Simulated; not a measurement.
Ionisation ladder of thulium, from Tm44+ to Tm65+. Each ion is in the ground configuration listed by NIST, and IE = E(next ion) - E(this ion). Calculated with a radial shooting solver on a logarithmic mesh with Libxc functionals: scalar-relativistic Kohn-Sham, PBEsol, spin-polarised, spherical densities, finite nucleus; open shells are filled with parallel spins first (spin-orbit coupling, left out, can overturn this in heavy ions); Fermi nuclear charge, rms radius 5.2256 fm.

species  configuration  E (hartree)  IE, Delta-SCF (eV)  -e(HOMO) (eV)     HOMO  <r> HOMO (bohr)  IE, NIST (eV)    kind  error (eV)
Tm44+         [Ar] 3d7  -12097.2037              3664.5         3607.6  3d down            0.189           3653  theory       +11.5
Tm45+         [Ar] 3d6  -11962.5367              3781.9         3724.7  3d down            0.187           3775  theory        +6.9
Tm46+         [Ar] 3d5  -11823.5547              3934.3         3874.9    3d up            0.185           3895  theory       +39.3
Tm47+         [Ar] 3d4  -11678.9722              4057.1         3997.1    3d up            0.184           4075  theory       -17.9
Tm48+         [Ar] 3d3  -11529.8775              4180.9         4120.5    3d up            0.182           4199  theory       -18.1
Tm49+         [Ar] 3d2  -11376.2337              4305.5         4244.7    3d up            0.181           4335  theory       -29.5
Tm50+         [Ar] 3d1  -11218.0095              4430.8         4369.7    3d up            0.180           4461  theory       -30.2
Tm51+             [Ar]  -11055.1818              4891.1         4838.2       3p            0.202           4812  theory       +79.1
Tm52+     [Ne] 3s2 3p5  -10875.4389              5001.2         4948.7  3p down            0.201           4922  theory       +79.2
Tm53+     [Ne] 3s2 3p4  -10691.6470              5109.6         5058.2  3p down            0.200           5044  theory       +65.6
Tm54+     [Ne] 3s2 3p3  -10503.8724              5252.9         5198.4    3p up            0.198           5157  theory       +95.9
Tm55+     [Ne] 3s2 3p2  -10310.8304              5365.9         5311.7    3p up            0.197           5527  theory      -161.1
Tm56+     [Ne] 3s2 3p1  -10113.6378              5476.9         5423.8    3p up            0.196           5656  theory      -179.1
Tm57+         [Ne] 3s2   -9912.3647              5916.7         5868.7       3s            0.200           5901  theory       +15.7
Tm58+         [Ne] 3s1   -9694.9309              6038.0         5989.6    3s up            0.200           6023  theory       +15.0
Tm59+             [Ne]   -9473.0371             13658.2        13511.9       2p           0.0739          13347  theory      +311.2
Tm60+     [He] 2s2 2p5   -8971.1064             13960.8        13815.5  2p down           0.0734          13651  theory      +309.8
Tm61+     [He] 2s2 2p4   -8458.0563             14257.6        14115.9  2p down           0.0730          13988  theory      +269.6
Tm62+     [He] 2s2 2p3   -7934.0979             14661.9        14509.7    2p up           0.0724          14300  theory      +361.9
Tm63+     [He] 2s2 2p2   -7395.2820             14974.1        14822.9    2p up           0.0719          15663  theory      -688.9
Tm64+     [He] 2s2 2p1   -6844.9948             15280.2        15132.7    2p up           0.0715          16036  theory      -755.8
Tm65+         [He] 2s2   -6283.4591             16536.8        16422.3       2s           0.0811          16510  theory       +26.8

Reference values: NIST Atomic Spectra Database (exp. = measured, semi-emp. = semi-empirical, theory = theoretical value adopted there). The ionisation energy per charge of the ion left behind rises most, in proportion, at Tm59+ ([Ne]), from 102.34 to 227.64 eV. Open shells are spherical and high-spin; term and fine-structure splittings are not resolved. Spin-orbit splitting is averaged out at the scalar-relativistic level.

Run times: 23 timed runs behind this needed 0.05 to 0.15 s of wall time each (median 0.11 s), on one thread (processor not recorded).
